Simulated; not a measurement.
Basis-set extrapolation for C$_{5}$H$_{7}$NO, SMILES `Cc1cc(C)on1` (PBE0-D4/def2-TZVP geometry, frozen core, the Gaussian-basis code of the program). Multiplicity 1, RHF reference.

```
                      def2-TZVPP   def2-QZVPP
                 HF  -322.801088  -322.815285
    MP2 correlation    -1.250287    -1.334052
CCSD(T) correlation    -1.340319      not run
```

Energies in hartree. Use E(X) = E(∞) + A·exp(−7.88·√X) for Hartree–Fock and E(X) = E(∞) + B·X^(−2.97) for correlation, with X = 3 and 4, and add CCSD(T) minus MP2 of the smaller set to the MP2 limit.

What is the CCSD(T) energy at the basis-set limit?

HF limit: -322.815285 + (-0.014197) × 0.13774 = -322.81724. MP2 limit: -1.334052 + (-0.083765) × 0.74074 = -1.39610. Higher-order term: -1.340319 − (-1.250287) = -0.09003. Total: -324.30337 hartree, 4.41 eV below CCSD(T)/def2-TZVPP.

Wall-clock time of a run on this molecule: PBE0-D4/def2-TZVP vibrational analysis, 2.6 min. It ran on one NVIDIA H100 GPU, with 2 threads of AMD EPYC 7R13. Shared host and GPU; development build.
